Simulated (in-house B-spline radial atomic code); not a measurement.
Ionisation energies along the 14-electron series, configuration [Ne] 3s2 3p2, as differences of self-consistent energies. Dirac energy differences include first-order Breit, QED and recoil terms. NIST's values go from ground level to ground level; the uncertainty of those that are theory runs from under 0.1 % in few-electron ions to several per cent in heavy many-electron ones. Computed with a radial B-spline atomic code at the basis-set limit: Dirac-Hartree-Fock, average of the configuration, finite nuclei.

```
  ion  configuration after  ionisation energy (eV)  IE/(q+1)² (eV)  Breit and QED recoil part (eV)  tabulated value (eV)  computed minus tabulated (eV)
Bk83+         [Ne] 3s2 3p1                 12191.4          1.7278                         -21.443                 13090                           -899
Cf84+         [Ne] 3s2 3p1                 12498.3          1.7299                         -22.321                 13450                           -952
Es85+         [Ne] 3s2 3p1                 12810.3          1.7321                          -23.23                 13810                          -1000
Fm86+         [Ne] 3s2 3p1                 13127.2          1.7343                          -24.17                 14180                          -1053
Md87+         [Ne] 3s2 3p1                 13449.2          1.7367                         -25.144                 14560                          -1111
No88+         [Ne] 3s2 3p1                 13776.4          1.7392                         -26.151                 15000                          -1224
Lr89+         [Ne] 3s2 3p1                 14108.9          1.7418                         -27.194                 15300                          -1191
```

Where a p, d or f electron is removed, the computed value is a mean over both j, so it misses the tabulated one by a part of the spin-orbit splitting; averaging over terms and missing correlation add to the gap, relatively most at low charge.

Run times: 14 timed runs behind this needed 0.27 to 0.76 s of wall time each (median 0.45 s), on one thread (processor not recorded).
